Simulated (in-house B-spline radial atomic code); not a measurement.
The outermost shell (largest non-relativistic mean radius) with and without relativity; Dirac values are averaged over j. Computed with a B-spline radial code for spherical atoms: non-relativistic Hartree-Fock and Dirac-Hartree-Fock, averages of the configuration (point nuclei without relativity, finite nuclei with it).

| ion | configuration | outermost shell | radius non-relativistic (bohr) | radius Dirac (bohr) | radius change (%) | level non-relativistic (eV) | level Dirac (eV) | spin-orbit splitting (eV) |
| --- | --- | --- | --- | --- | --- | --- | --- | --- |
| Se2+ | [Ar] 3d10 4s2 4p2 | 4p | 2.0139 | 2.0054 | -0.42343 | -30.512 | -30.56 | 0.49565 |
| Tc2+ | [Kr] 4d5 | 4d | 1.5912 | 1.6069 | 0.9821 | -28.663 | -28.229 | 0.29703 |
| Sn2+ | [Kr] 4d10 5s2 | 5s | 2.3674 | 2.2828 | -3.572 | -27.651 | -28.791 | - |
| Ce2+ | [Xe] 4f2 | ? | ? | ? | ? | ? | ? | ? |
| Hf2+ | [Xe] 4f14 5d2 | ? | ? | ? | ? | ? | ? | ? |
| Bi2+ | [Xe] 4f14 5d10 6s2 6p1 | 6p | 2.7399 | 2.6428 | -3.5461 | -22.757 | -23.291 | 2.6119 |
| Db2+ | [Rn] 5f14 6d2 7s1 | 7s | 3.4531 | 2.8519 | -17.409 | -18.683 | -23.197 | - |

Fill in the row of Ce2+.

outermost shell: 5p; radius non-relativistic (bohr): 1.8384; radius Dirac (bohr): 1.8054; radius change (%): -1.7908; level non-relativistic (eV): -37.918; level Dirac (eV): -38.577; spin-orbit splitting (eV): 2.7761.

Fill in the row of Hf2+.

outermost shell: 5d; radius non-relativistic (bohr): 2.0615; radius Dirac (bohr): 2.1161; radius change (%): 2.6512; level non-relativistic (eV): -22.008; level Dirac (eV): -21.152; spin-orbit splitting (eV): 0.40899.

Run times: 14 timed runs behind this took 0.05 to 2.4 s of wall time each (median 0.69 s), on one thread (processor not recorded).
